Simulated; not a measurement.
All-electron atom: the americium ion Am78+ in [Ne] 3s2 3p5 (the NIST ground configuration).

Calculated with a radial shooting solver on a logarithmic mesh with Libxc functionals: Dirac Kohn-Sham, relativistic LDA (MacDonald-Vosko exchange, VWN5 correlation), spin-unpolarised, spherical densities, finite nucleus; open shells fill j = l - 1/2 first; Fermi nuclear charge, rms radius 5.9048 fm.

Energy parts (hartree):
part                       energy
total                 -22601.4314
kinetic                29538.7382
electron-nucleus      -53923.5321
Hartree                 1946.9859
exchange-correlation    -163.6234

Orbitals (lengths in bohr, moments of r in powers of bohr; <r^-3> diverges for s and p1/2):
orbital  occ.  eigenvalue (hartree)  <r^-3>      <r^2>  small-component weight
1s1/2       2             -4822.221       -  0.0002415                1.36e-01
2s1/2       2             -1117.219       -   0.003475                3.28e-02
2p1/2       2             -1091.338       -   0.002371                3.28e-02
2p3/2       4             -926.1328   40120   0.003479                2.76e-02
3s1/2       2             -442.7087       -    0.02026                1.28e-02
3p1/2       2             -433.0181       -    0.01783                1.27e-02
3p3/2       3             -388.4762   11890    0.02244                1.13e-02

The highest occupied level is 3p3/2 at -10571.0 eV. The density falls to 0.001 e/bohr^3 at r = 0.44 bohr. For comparison, the ionisation energy in NIST's Atomic Spectra Database is 10650 eV (theoretical). In exact Kohn-Sham theory the highest level is minus the ionisation energy; the functional's error, spin-orbit coupling or QED terms that a run lacks, the filling of open shells and the uncertainty of a tabulated value can all part the two.

Beside tabulated values, note that spin-unpolarised runs miss the spin-polarisation part of the exchange energy of open shells.

Timing: the calculation behind this took 0.05 s of wall time on one thread (processor not recorded).
